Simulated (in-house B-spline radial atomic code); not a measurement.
Ionisation energies with and without relativity, with size and susceptibility from the Dirac run. Dirac energy differences include first-order Breit, QED and recoil terms. NIST's values go from ground level to ground level; the uncertainty of those that are theory runs from under 0.1 % in few-electron ions to several per cent in heavy many-electron ones. Computed with a radial B-spline atomic code at the basis-set limit: non-relativistic Hartree-Fock and Dirac-Hartree-Fock, averages of the configuration (point nuclei without relativity, finite nuclei with it).

| ion | configuration | configuration after | ionisation non-relativistic (eV) | ionisation Dirac Breit and QED (eV) | tabulated value (eV) | radius at density 0.001 (bohr) | diamagnetic susceptibility (10⁻⁶ cm³/mol) |
| --- | --- | --- | --- | --- | --- | --- | --- |
| K+ | [Ne] 3s2 3p6 | [Ne] 3s2 3p5 | 30.64 | 30.62 | 31.625 | 3.296 | -15.427 |
| Se+ | [Ar] 3d10 4s2 4p3 | [Ar] 3d10 4s2 4p2 | 19.52 | 19.52 | 21.196 | 3.919 | -24.765 |
| Cs+ | [Kr] 4d10 5s2 5p6 | [Kr] 4d10 5s2 5p5 | 22.70 | 22.79 | 23.15745 | 4.042 | -40.568 |
| Pr+ | [Xe] 4f3 6s1 | [Xe] 4f3 | 9.45 | 9.84 | 10.631 | 4.666 | -50.448 |
| Gd+ | [Xe] 4f7 5d1 6s1 | [Xe] 4f7 5d1 | 10.44 | 11.09 | 12.076 | 4.652 | -47.79 |
| Pb+ | [Xe] 4f14 5d10 6s2 6p1 | [Xe] 4f14 5d10 6s2 | ? | ? | ? | ? | ? |
| At+ | [Xe] 4f14 5d10 6s2 6p4 | [Xe] 4f14 5d10 6s2 6p3 | 17.77 | 18.10 | 17.88 | 4.343 | -50.983 |
| Ra+ | [Rn] 7s1 | [Xe] 4f14 5d10 6s2 6p6 | ? | ? | ? | ? | ? |
| Bh+ | [Rn] 5f14 6d4 7s2 | [Rn] 5f14 6d4 7s1 | 12.59 | 16.69 | 17.5 | 4.424 | -57.591 |

Question: Fill in the row of Pb+.

Answer: ionisation non-relativistic (eV): 13.04; ionisation Dirac Breit and QED (eV): 13.22; tabulated value (eV): 15.0325; radius at density 0.001 (bohr): 4.278; diamagnetic susceptibility (10⁻⁶ cm³/mol): -45.686.

Question: Fill in the row of Ra+.

Answer: ionisation non-relativistic (eV): 8.54; ionisation Dirac Breit and QED (eV): 9.44; tabulated value (eV): 10.14718; radius at density 0.001 (bohr): 4.824; diamagnetic susceptibility (10⁻⁶ cm³/mol): -64.513.

Run times: 36 timed runs behind this needed 0.03 to 2.7 s of wall time each (median 0.52 s), on one thread (processor not recorded).
